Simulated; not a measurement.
Polarisability of the actinium ion Ac6+, [Hg] 6p3, at imaginary frequency. Method: scalar-relativistic Kohn-Sham, LB94 model potential, spin-polarised, spherical densities, finite nucleus; open shells are filled with parallel spins first (spin-orbit coupling, left out, can overturn this in heavy ions); Fermi nuclear charge, rms radius 5.6697 fm; computed with a radial shooting solver on a logarithmic mesh with Libxc functionals. Response by self-consistent Sternheimer equations with the Hartree and adiabatic LDA kernel, the relativistic mass of each level held fixed and spin-orbit coupling left out.

w (hartree)  alpha1(iw) (bohr^3)
0.00266                    5.139
0.0143                     5.138
0.0360                     5.134
0.0697                     5.122
0.118                      5.089
0.186                      5.018
0.280                      4.873
0.413                      4.600
0.605                      4.130
0.892                      3.420
1.35                       2.534
2.12                       1.652
3.59                      0.9146
6.94                      0.3767
17.5                     0.09312

Static values: alpha1 = 5.139 bohr^3 (0.7615 angstrom^3; uncoupled 8.450). C6 = 27.80, triple-dipole C9 = 99.74 atomic units. One-pole (London) frequency 4 C6 / (3 alpha1^2) = 1.404 hartree, against 3.112 for minus the highest occupied eigenvalue.

Cost: the run behind this needed 1.5 s of wall time on one thread (processor not recorded).
